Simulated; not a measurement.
Reaction (formal exchange of groups at the Si–I bond): `C[SiH](I)C=N` + `N=C(N)Br` → `C[SiH](N)C=N` + `N=C(Br)I`

Computed with an electronic-structure code on PBE0-D4/def2-TZVP structures; ΔE is electronic, products minus reactants. CCSD(T)/CBS adds triple-zeta CCSD(T) − MP2 to the extrapolated MP2 energy (def2 sets, frozen cores). Elements past krypton have def2 core potentials. For Br, I outer-core shells are correlated without core-valence functions, which leaves a few kJ/mol of doubt a bond. Scalar relativity is left out up to krypton. Each species was taken in one conformer, which may not be the lowest.

```json
{"species": "`C[SiH](I)C=N`", "HF/def2-TZVPP energy (Eh)": "-719.37053"}
{"species": "`N=C(N)Br`", "HF/def2-TZVPP energy (Eh)": "-2720.97743"}
{"species": "`C[SiH](N)C=N`", "HF/def2-TZVPP energy (Eh)": "-478.33475"}
{"species": "`N=C(Br)I`", "HF/def2-TZVPP energy (Eh)": "-2961.97820"}
```

(1) Work out ΔE.

Largest T1 diagnostic among the species: 0.011.

## Answers

(1) ΔE = (-478.33475) + (-2961.97820) − (-719.37053) − (-2720.97743) = 0.03501 Eh = +91.9 kJ/mol. CCSD(T)/CBS gives +66.0 kJ/mol.

From PBE to PBE0 (25 % exact exchange), in def2-TZVPP and without D4, ΔE moves by +10.0 kJ/mol. Leaving LDA and LC-ωPBE aside and taking each functional with its dispersion term where it has one, the values, not all of them listed here, spread over 24.9 kJ/mol, from BLYP-D4 to r2SCAN0-D4. LDA lies +7.4 kJ/mol from PBE without D4.

Wall times of runs on species here (5 to 13 atoms): BLYP-D4/def2-TZVPP single point (4 runs), 1.2 to 2.2 s each; PBE0-D4/def2-TZVPP single point (4 runs), 1.7 to 3.2 s each; PBE0-D4/def2-TZVP relaxation (4 runs), 15 to 71 s each; CCSD(T)/def2-TZVPP single point (4 runs), 43 s to 3.3 min each. They ran on 2 to 4 threads of various Arm Neoverse and Intel Xeon processors (where recorded). Some hosts were shared, and the program was a development build.
